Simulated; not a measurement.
Reactions of `O[Si]1([SeH])CO1`.

Isolated molecules relaxed with PBE0-D4/def2-TZVP; ΔE leaves out vibrations. CCSD(T)/CBS is the MP2 limit (def2-TZVPP, def2-QZVPP) plus CCSD(T) − MP2 in def2-TZVPP, frozen cores. This one scheme is used for every species, atoms too. For atomizations the MP2-based limit and the directly extrapolated one differ by several kJ/mol either way, and by 10 to 25 for some Ge, Se and Sn compounds, so smaller differences from it don't rank the levels. Functionals use def2-TZVPP. No spin–orbit coupling; open shells (•) take unrestricted orbitals. Spin–orbit coupling would lower the free atoms: a little for C, O, Si; clearly for Se. def2 core potentials past Kr. For Se, Sn outer-core shells are correlated without core-valence functions, so the limit isn't a true one: a few kJ/mol of doubt a bond, and 10 to 20 or more in all where bonds break to atoms. Scalar relativity is left out up to krypton. One conformer a species, not always the lowest.

```
                                                  reaction  r2SCAN-D4 (kJ/mol)  ωB97X-V (kJ/mol)  HF/CBS(def2) (kJ/mol)  ωB97M-V (kJ/mol)
          `O[Si]1([SeH])CO1` + H₂ → `[SeH][SiH]1CO1` + H₂O                  92                87                     82                89
         `O[Si]1([SeH])CO1` → C• + 4 H• + 2 O• + Se• + Si•                3352              3344                   2265              3337
       `O[Si]1([SeH])CO1` + H–F → `F[Si]1([SeH])CO1` + H₂O                 -33               -31                    -35               -31
          `O[Si]1([SeH])CO1` + NH₃ → `N[Si]1(O)CO1` + H₂Se                  -4                -9                    -24                -9
`O[Si]1([SeH])CO1` + `[SnH4]` → `O[Si]1([SnH3])CO1` + H₂Se                  49                50                     59                51
          `O[Si]1([SeH])CO1` + H₂O → `O[Si]1(O)CO1` + H₂Se                 -43               -45                    -65               -45
                  `O[Si]1([SeH])CO1` → `O=C([SeH])O[SiH3]`                  87                84                     63                92
`O[Si]1([SeH])CO1` + silanol → `O[Si]1(O[SiH3])CO1` + H₂Se                 -58               -61                    -86               -61
          `O[Si]1([SeH])CO1` + H₂S → `O[Si]1(S)CO1` + H₂Se                   0                 0                      0                 0
         `O[Si]1([SeH])CO1` + HCl → `O[Si]1(Cl)CO1` + H₂Se                 -32               -33                    -42               -34
```

Question: Give the CCSD(T)/CBS values in the same order. (Estimate.)

Answer: Computed: 85, 3350, -30, -4, 46, -38, 101, -60, 3, -28 kJ/mol.

Largest T1 diagnostic: 0.014, for `O[Si]1([SnH3])CO1`.

Wall times of runs on species here (2 to 12 atoms): PBE0-D4/def2-TZVPP single point (19 runs), 0.05 to 5.5 s each on 2 to 4 threads, plus one NVIDIA H100 GPU for one of the runs; CCSD(T)/def2-QZVPP single point (8 runs), 0.15 to 10 s each on 2 threads, plus one NVIDIA H100 GPU for one of the runs; CCSD(T)/def2-TZVPP single point (19 runs), 0.1 s to 5.8 min each on 2 to 4 threads, plus one NVIDIA H100 GPU for one of the runs; PBE0-D4/def2-TZVP vibrational analysis (15 runs), 0.15 s to 3 min each on 2 to 4 threads. They ran on various AMD EPYC, Arm Neoverse and Intel Xeon processors (where recorded). Some hosts and some GPUs were shared, so the times are rough. The program was a development build.
